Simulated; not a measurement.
**Er(NCS)3 in a box, plane waves**

DFT PBE, scalar-relativistic, plane waves, PAW, molecule in a box. The geometry was relaxed with Gaussian bases (r2SCAN; Er lcecp-1-SVP with ECP57, N def2-SVP, C def2-SVP, S def2-SVP).

```yaml
crystal:
  lattice:
    - [16.47, 0.0, 0.0]
    - [0.0, 17.63, 0.0]
    - [0.0, 0.0, 9.0]
  atoms:
    - { symbol: Er, position: [0.42447055, 0.49997561, 0.5], spin: 3.0 }
    - { symbol: "N", position: [0.55709654, 0.49997618, 0.5] }
    - { symbol: C, position: [0.63076138, 0.49997674, 0.5] }
    - { symbol: S, position: [0.72696175, 0.49997674, 0.5] }
    - { symbol: "N", position: [0.35815726, 0.6072751, 0.5] }
    - { symbol: C, position: [0.32132423, 0.66687351, 0.5] }
    - { symbol: S, position: [0.27322404, 0.74470335, 0.5] }
    - { symbol: "N", position: [0.35815847, 0.39267555, 0.5] }
    - { symbol: C, position: [0.32132605, 0.33307714, 0.5] }
    - { symbol: S, position: [0.27322647, 0.25524674, 0.5] }
basis:
  ecutwfc: 420
  ecutrho_ratio: 4
kpoints:
  mp_grid: { grid: [1, 1, 1] }
hamiltonian:
  xc: pbe
scf:
  occupations: { method: gaussian, width: 0.01 }
output:
  forces: true
  eigenvalues: true
  populations: true
  hubbard: { sites: [{ species: Er, l: f }] }
magnetization:
  spin_polarized: true
```

Command:
```sh
dft run input.yaml --threads 4 --pin off --max-ram 8192MiB --backend cpu --events-out ev --progress --plain --runs-dir out
```
It took 3.7 min on 4 threads of Arm Neoverse V1, on a shared host, peak memory 2 GiB.

**Question.** How does the SCF go?

**Answer.** 
```
SCF iter   1: F=—  HF=-16707.046591 eV  |F-HF|=—  |Δ(HF+E_count)|=         —  Δρ=1.59e-2 (↑1.52e-2 ↓1.59e-2)
Mixer restart at iter 1: flushing history
preconditioner: auto → Resta (q_TF=auto, 1.482 Å⁻¹)  ε∞=1.4  [insulator: Δε(μ)=0.127 eV  Ē_g=7.648 eV  σ=0.010 eV  W_gap=0.50  n_s
spin=Collinear: Resta preconditioning applied to the charge; magnetization (m = ρ↑ − ρ↓) channel mixes plain (no charge-response k
SCF iter   2: F=—  HF=-16699.945775 eV  |F-HF|=—  |Δ(HF+E_count)|=         —  Δρ=7.05e-3 (↑7.04e-3 ↓7.05e-3)
...
SCF iter  25: F=—  HF=-16698.742273 eV  |F-HF|=—  |Δ(HF+E_count)|=   9.01e-5  Δρ=9.28e-6 (↑9.28e-6 ↓7.70e-6)
SCF iter  26: F=—  HF=-16698.742317 eV  |F-HF|=—  |Δ(HF+E_count)|=   4.39e-5  Δρ=3.75e-6 (↑3.75e-6 ↓3.55e-6)
SCF iter  27: F=—  HF=-16698.742320 eV  |F-HF|=—  |Δ(HF+E_count)|=   2.72e-6  Δρ=2.23e-6 (↑1.07e-6 ↓2.23e-6)
SCF iter  28: F=-16698.742320 eV  HF=-16698.742320 eV  |F-HF|=1.30e-8  |Δ(HF+E_count)|=   1.17e-7  Δρ=6.01e-7 (↑2.80e-7 ↓6.01e-7)
SCF iter  29: F=-16698.742320 eV  HF=-16698.742320 eV  |F-HF|=1.30e-8  |Δ(HF+E_count)|=    0.00e0  Δρ=6.01e-7 (↑2.80e-7 ↓6.01e-7)
```

**Question.** Which levels lie next to the highest filled one (eV, counted from it)?

**Answer.** Filled: -0.19, -0.18, -0.18, -0.14, -0.11, -0.10, -0.10, -0.05, -0.02, 0.00. Empty: 0.49, 0.52, 0.68, 2.96, 3.11, 3.82, 3.83, 3.95.

**Question.** How is the f shell of Er1 filled?

**Answer.** Natural occupations, full = 1; up: 1.00, 1.00, 1.00, 1.00, 1.00, 1.00, 1.00; down: 0.06, 0.11, 0.21, 1.00, 1.00, 1.00, 1.00; in all 11.35 e.

**Question.** What forces are left at this geometry, relaxed with Gaussian bases (eV/Å)?

**Answer.** 
```
Er  -0.03  0.00  0.02
N    0.40  0.00 -0.04
C   -0.58  0.00  0.03
S    0.01  0.00 -0.01
N   -0.17  0.38  0.00
C    0.27 -0.51 -0.01
S    0.00  0.01  0.00
N   -0.17 -0.38  0.00
C    0.27  0.51 -0.01
S    0.00 -0.01  0.00
```

The open shells may stand above their lowest state.

The forces come from the other functional as well as from the basis.

No frequency check is given that shows the relaxed geometry to be a minimum. An lcecp potential fixes the number of 4f electrons, so in runs with it no electron can move into or out of that shell.
